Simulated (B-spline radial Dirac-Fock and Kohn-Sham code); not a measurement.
These are calculated numbers from an atomic code on a B-spline grid; the model is configuration-average Dirac-Fock orbitals.

Q: This computed X-ray form factor belongs to an atom or ion in its tabulated ground configuration. Which?

```tsv
sin θ/λ (Å⁻¹)	f₀
0.15	42.396
0.25	41.356
0.4	38.996
0.5	37.021
0.7	32.567
0.9	28.077
3	9.250
3.5	7.350
5	4.781
```

A: Os³³⁺, with 43 electrons in [Kr] 4d7. f₀ tends to the number of electrons as s goes to zero, which the first rows give only roughly, and the rate of fall reflects the nuclear charge, 76.

Q: This computed X-ray form factor belongs to an atom or ion in its tabulated ground configuration. Which?

```
sin θ/λ (Å⁻¹)      f₀
          0.2  27.873
          0.3  27.715
          0.4  27.495
          0.7  26.493
          0.9  25.567
          1.4  22.587
          1.6  21.224
            2  18.406
            3  12.119
```

A: U⁶⁴⁺, with 28 electrons in [Ar] 3d10. f₀ tends to the number of electrons as s goes to zero, which the first rows give only roughly, and the rate of fall reflects the nuclear charge, 92.

Q: This computed X-ray form factor belongs to an atom or ion in its tabulated ground configuration. Which?

| sin θ/λ (Å⁻¹) | f₀ |
| --- | --- |
| 0.2 | 34.034 |
| 0.27 | 33.278 |
| 0.45 | 30.610 |
| 0.73 | 25.532 |
| 1.01 | 20.865 |
| 1.19 | 18.421 |
| 1.93 | 11.557 |
| 2.27 | 9.354 |
| 2.68 | 7.398 |

A: Eu²⁸⁺, with 35 electrons in [Ar] 3d10 4s2 4p5. f₀ tends to the number of electrons as s goes to zero, which the first rows give only roughly, and the rate of fall reflects the nuclear charge, 63.
